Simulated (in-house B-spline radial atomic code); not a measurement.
Orbital energies and mean radii along the 22-electron series, configuration 1s2 2s2 2p6 3s2 3p6 3d3/2(4). The effective charge is n√(-2ε), a non-relativistic measure. Computed with a B-spline radial code for spherical atoms: Dirac-Hartree-Fock, jj configuration that fills j = l - 1/2 first, finite nuclei.

```tsv
ion	Z	energy of 3s1/2 (Eh)	mean radius of 3s1/2 (bohr)	energy of 3d3/2 (Eh)	mean radius of 3d3/2 (bohr)	energy of 3p3/2 (Eh)	mean radius of 3p3/2 (bohr)	effective charge of 3s1/2
Rn64+	86	-318.13	0.15542	-268.05	0.1374	-281.14	0.16049	75.672
Fr65+	87	-328.16	0.1529	-276.1	0.1354	-289.4	0.15824	76.856
Ra66+	88	-338.39	0.15044	-284.28	0.13346	-297.79	0.15604	78.046
Ac67+	89	-348.85	0.14803	-292.59	0.13156	-306.31	0.15391	79.242
Th68+	90	-359.52	0.14567	-301.03	0.12971	-314.95	0.15182	80.444
Pa69+	91	-370.42	0.14336	-309.59	0.12791	-323.73	0.14978	81.655
U70+	92	-381.52	0.1411	-318.28	0.12615	-332.63	0.14779	82.87
Np71+	93	-392.89	0.13888	-327.09	0.12444	-341.66	0.14585	84.095
Pu72+	94	-404.46	0.1367	-336.04	0.12276	-350.82	0.14396	85.325
Am73+	95	-416.29	0.13457	-345.11	0.12112	-360.11	0.1421	86.564
Cm74+	96	?	?	?	?	?	?	?
Bk75+	97	-440.72	0.13041	-363.65	0.11796	-379.09	0.13852	89.067
Cf76+	98	-453.32	0.12839	-373.11	0.11643	-388.77	0.13679	90.331
Es77+	99	?	?	?	?	?	?	?
Fm78+	100	-479.32	0.12445	-392.44	0.11348	-408.54	0.13344	92.885
Md79+	101	-492.74	0.12253	-402.3	0.11205	-418.63	0.13181	94.177
No80+	102	-506.45	0.12064	-412.29	0.11065	-428.84	0.13022	95.478
Lr81+	103	-520.45	0.11878	-422.41	0.10928	-439.2	0.12867	96.789
Rf82+	104	?	?	?	?	?	?	?
Db83+	105	-549.39	0.11514	-443.07	0.10663	-460.31	0.12565	99.444
```

**Question.** Fill in the row of Cm74+.

**Answer.** energy of 3s1/2 (Eh): -428.39; mean radius of 3s1/2 (bohr): 0.13247; energy of 3d3/2 (Eh): -354.32; mean radius of 3d3/2 (bohr): 0.11953; energy of 3p3/2 (Eh): -369.53; mean radius of 3p3/2 (bohr): 0.14029; effective charge of 3s1/2: 87.812.

**Question.** Fill in the row of Es77+.

**Answer.** energy of 3s1/2 (Eh): -466.18; mean radius of 3s1/2 (bohr): 0.1264; energy of 3d3/2 (Eh): -382.71; mean radius of 3d3/2 (bohr): 0.11494; energy of 3p3/2 (Eh): -398.59; mean radius of 3p3/2 (bohr): 0.13509; effective charge of 3s1/2: 91.604.

**Question.** Fill in the row of Rf82+.

**Answer.** energy of 3s1/2 (Eh): -534.76; mean radius of 3s1/2 (bohr): 0.11695; energy of 3d3/2 (Eh): -432.67; mean radius of 3d3/2 (bohr): 0.10794; energy of 3p3/2 (Eh): -449.68; mean radius of 3p3/2 (bohr): 0.12715; effective charge of 3s1/2: 98.111.

**Question.** How does the screening of 3s1/2 change?

**Answer.** Z less the effective charge goes from 10.33 at Z = 86 to 5.56 at Z = 105; as the effective charge is taken from the energy by the non-relativistic formula, relativistic binding enters this too.

Run times: 20 timed runs behind this took 0.18 to 0.57 s of wall time each (median 0.27 s), on one thread (processor not recorded).
